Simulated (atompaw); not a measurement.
## How hard is this vanadium PAW (atompaw) potential?

vanadium, PAW, made with atompaw 4.2.0.5 (PBE, scalar-relativistic). Core [Ar], reference 3d3.5 4s1.5 4p0. Waves: 4s (bound): rc 3.00 bohr; 4s channel at 3 Ry: rc 3.00 bohr; 4p (bound, empty): rc 3.00 bohr; 4p channel at 2.8 Ry: rc 3.00 bohr; 3d (bound): rc 2.25 bohr; 3d channel at 1.2 Ry: rc 2.25 bohr. Local part: troulliermartins scheme with l = 3 at 1 Ry, radius 2.25 bohr. Core correction: smooth core density matched at 1.55 bohr. Augmentation charge: sinc compensation charge, radius 2.50 bohr; PAW radius 3.00 bohr; waves and projectors: custom polynom2 7 10 vanderbiltortho.

The pseudo-atom Hamiltonian at the reference potential is diagonalised in spherical Bessel functions j_l(qr) that vanish at 20 bohr, with q² up to the cutoff. All-electron valence levels (Ry): 4s -0.3117, 4p -0.0896, 3d -0.2650.

Question: How do the lowest levels (Ry) of each channel move with the cutoff, and are there ghosts?

Answer:

```json
{"cutoff (Ry)": "8", "s #1": "-0.3116", "s #2": "0.0031", "p #1": "-0.0895", "d #1": "-0.1219", "f #1": "0.1049", "f #2": "0.2242", "Σ f·Δε (mRy)": "501.0"}
{"cutoff (Ry)": "12", "s #1": "-0.3117", "s #2": "0.0031", "p #1": "-0.0895", "d #1": "-0.2580", "f #1": "0.1049", "f #2": "0.2242", "Σ f·Δε (mRy)": "24.4"}
{"cutoff (Ry)": "15", "s #1": "-0.3117", "s #2": "0.0031", "p #1": "-0.0896", "d #1": "-0.2639", "f #1": "0.1049", "f #2": "0.2242", "Σ f·Δε (mRy)": "3.8"}
{"cutoff (Ry)": "21", "s #1": "-0.3117", "s #2": "0.0031", "p #1": "-0.0896", "d #1": "-0.2646", "f #1": "0.1049", "f #2": "0.2242", "Σ f·Δε (mRy)": "1.5"}
{"cutoff (Ry)": "25", "s #1": "-0.3117", "s #2": "0.0031", "p #1": "-0.0896", "d #1": "-0.2648", "f #1": "0.1049", "f #2": "0.2242", "Σ f·Δε (mRy)": "0.8"}
{"cutoff (Ry)": "35", "s #1": "-0.3117", "s #2": "0.0031", "p #1": "-0.0896", "d #1": "-0.2649", "f #1": "0.1049", "f #2": "0.2242", "Σ f·Δε (mRy)": "0.5"}
{"cutoff (Ry)": "400", "s #1": "-0.3117", "s #2": "0.0031", "p #1": "-0.0896", "d #1": "-0.2650", "f #1": "0.1049", "f #2": "0.2242", "Σ f·Δε (mRy)": "0.0"}
```

Result: no extra level below or beside the all-electron valence levels (s, p, d, f tested); 10 mRy is reached at 15 Ry and 1 mRy at 25 Ry.

The atompaw run behind this took 8.5 s on one thread (processor not recorded). Launch command: `atompaw < V.input > V.log`.
